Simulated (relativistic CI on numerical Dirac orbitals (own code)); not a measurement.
# Lv38+: computed level list

Calculated at this level of theory: Dirac-Coulomb-Breit CI, separate exchange-only KLI orbitals for each configuration, model QED, unscaled Slater integrals (own radial code, finite nucleus).

CI space (outside the closed core [Kr] 4d10 4f14): 5s2.5p6.5d10, 5s2.5p6.5d9.5f, 5s2.5p6.5d9.6s, 5s2.5p6.5d9.5g, 5s2.5p5.5d10.5f, 5s2.5p6.5d9.6p, 5s2.5p5.5d10.5g, 5s.5p6.5d10.5f, 5s2.5p6.5d9.6d. Double excitations out of closed p, d and f shells are left out; levels of such configurations are missing from the list, as are those of other unlisted configurations, and high levels can miss mixing partners.

```
No.    Configuration  Term  J   E (eV)    %  Landé g  Lifetime (s)
  1     5s2.5p6.5d10    1S  0    0.000  100                       
  2   5s2.5p6.5d9.5f   3P°  0  214.293  100                       
  3   5s2.5p6.5d9.5f   3P°  1  217.397   72    1.215      1.97e-09
  4   5s2.5p6.5d9.5f   3H°  5  220.679   55    1.023              
  5   5s2.5p6.5d9.5f   3D°  2  221.329   53    1.083      2.70e-04
  6   5s2.5p6.5d9.5f   3F°  3  223.756   56    1.061      3.09e-03
  7   5s2.5p6.5d9.5f   3G°  4  224.232   50    1.025      8.15e-03
  8   5s2.5p6.5d9.5f   3H°  6  230.766  100    1.163      1.51e-04
  9   5s2.5p6.5d9.5f   1D°  2  231.911   51    1.110      5.13e-06
 10   5s2.5p6.5d9.5f   3F°  4  235.271   65    1.155      9.93e-05
 11   5s2.5p6.5d9.5f   3G°  5  236.932   81    1.159      7.33e-05
 12   5s2.5p6.5d9.5f   3D°  3  237.939   46    1.124      4.17e-05
 13   5s2.5p6.5d9.5f   3D°  1  246.370   65    0.802      1.21e-12
 14   5s2.5p6.5d9.5f   3H°  4  265.739   82    0.833      1.30e-06
 15   5s2.5p6.5d9.6s    3D  3  266.912  100    1.330      3.25e-07
 16   5s2.5p6.5d9.5f   3F°  2  267.637   48    0.882      1.23e-06
 17   5s2.5p6.5d9.6s    1D  2  268.651   57    1.067      1.11e-08
 18   5s2.5p6.5d9.5f   3G°  3  272.336   70    0.827      1.18e-06
 19   5s2.5p6.5d9.5f   3D°  2  276.463   43    1.243      1.31e-06
 20   5s2.5p6.5d9.5f   3H°  5  279.324   44    1.039      1.15e-06
 21   5s2.5p6.5d9.5f   3F°  3  281.844   39    1.138      1.03e-06
 22   5s2.5p6.5d9.5f   3G°  4  282.536   47    1.071      1.19e-06
 23   5s2.5p6.5d9.5f   1P°  1  304.593   89    0.970      7.68e-14
 24   5s2.5p6.5d9.6s    3D  1  313.182  100    0.494      5.67e-08
 25   5s2.5p6.5d9.6s    3D  2  314.273   57    1.090      6.98e-09
 26   5s2.5p6.5d9.6p   3P°  2  325.842   50    1.292      2.82e-11
 27   5s2.5p6.5d9.6p   3F°  3  326.656   45    1.105      2.80e-11
 28   5s2.5p6.5d9.6p   3F°  2  372.108   76    0.759      2.83e-11
 29   5s2.5p6.5d9.6p   3D°  1  375.523   49    0.839      2.38e-13
 30  5s2.5p5.5d10.5f    3D  1  445.961   59    0.497      4.15e-12
 31   5s2.5p6.5d9.6p   3F°  4  450.749  100    1.247      9.87e-13
 32   5s2.5p6.5d9.6p   1D°  2  451.941   47    1.205      9.95e-13
 33  5s2.5p5.5d10.5f    3D  2  452.089   40    1.030      2.91e-12
 34   5s2.5p6.5d9.6p   1P°  1  452.186   59    1.120      2.33e-13
 35   5s2.5p6.5d9.6p   3D°  3  453.740   71    1.236      9.70e-13
 36  5s2.5p5.5d10.5f    3F  3  459.224   37    1.076      1.47e-12
 37  5s2.5p5.5d10.5f    3G  4  459.883   46    1.048      7.16e-13
 38  5s2.5p5.5d10.5f    1F  3  463.340   30    1.047      1.81e-12
 39  5s2.5p5.5d10.5f    3G  5  466.158   54    1.181      9.08e-13
 40   5s2.5p6.5d9.5g    3I  6  468.826   54    1.012      5.76e-13
 41   5s2.5p6.5d9.5g    3I  7  469.389  100    1.140      6.40e-13
 42   5s2.5p6.5d9.5g    3F  4  470.520   35    1.137      1.07e-12
 43   5s2.5p6.5d9.5g    1H  5  473.081   44    0.982      5.58e-13
 44   5s2.5p6.5d9.5g    3H  6  475.160   82    1.134      6.15e-13
 45   5s2.5p6.5d9.5g    1G  4  475.901   31    0.968      4.07e-13
```

Energies count from the lowest computed level; ° marks odd parity; lifetimes are radiative, by E1, M1, E2, M2, E3 decay to levels of this space only; some are left blank where a channel outside the calculation adds to the decay or the decay crosses a small, uncertain gap.

The mean weight of the leading LS term, summed over parents, in these 45 levels is 62 %, and that of the leading jj configuration (from the same eigenvectors) 91 %, so jj coupling describes them better and the LS labels are nominal.

At this charge energies of transitions that change n are usually good to better than 1 %, and those within a shell (Δn = 0) to a few per cent.

LS names give the leading component of a level, which can be under half, so a name can repeat, a term be missing and a line seem to break the LS rules.

The calculation behind this took 1.5 s on one thread of Intel Xeon Platinum 8259CL (Skylake/Cascade Lake). The host was shared, so the time is rough.
